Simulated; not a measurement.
Input (RI-MP2/def2-TZVPP):
A basis named .json is the Basis Set Exchange file of that set.

Input:
```yaml
crystal:
  periodic: [false, false, false]
  atoms:
    - {symbol: Zr, position_ang: [-0.18613341, -0.18445184, -0.05817147]}
    - {symbol: O, position_ang: [-1.41743657, -1.40463115, -0.44298531]}
    - {symbol: Cl, position_ang: [-0.67951830, 2.11520443, -0.85612537]}
    - {symbol: Cl, position_ang: [1.78450824, -1.02019720, 1.20146309]}
basis:
  gaussian:
    orbitals: def2-TZVPP
    fitting: {mean_field: def2-universal-jkfit, correlation: def2-TZVPP-RIFIT.json}
total_charge: -1
magnetization: {spin_polarized: true, initial_magnetization: 1}
correlation: {method: mp2, electrons: outside_noble_gas}
```

Output:

```
Functional definition: HF
integrals: 0.13 GiB planned
588 factors; integrals over basis functions are off by at most 1.4e0 eV
498 factors; integrals over basis functions are off by at most 9.8e-1 eV
mean field: 0.61 GiB planned
mean field evaluation 1: about -28313.1943 eV, gradient 3.4e1 eV
mean field evaluation 2: about -28308.2822 eV, gradient 5.4e1 eV
mean field evaluation 4: about -28319.2785 eV, gradient 1.7e0 eV
mean field evaluation 8: about -28319.4223 eV, gradient 1.2e-2 eV
mean field evaluation 16: about -28315.8563 eV, gradient 1.3e0 eV
mean field evaluation 32: about -28318.8399 eV, gradient 4.9e0 eV
mean field -28319.42229509 eV, -1040.7195737506 hartree, gradient 6.2e-6 eV, S^2 0.761456; 8 other end points of the search recorded, 0 dependent functions left out
15 core orbitals not correlated
reference -28319.42229509 eV, -1040.7195737506 hartree; 13, 12 occupied and 143, 144 virtual orbitals, 498 factors
second order -20.27514742 eV of doubles, -0.00000000 eV of singles
Total energy: -28339.69744250 eV, -1041.4646716752 hartree
```

The spin state was set by rule; other spins were not relaxed.
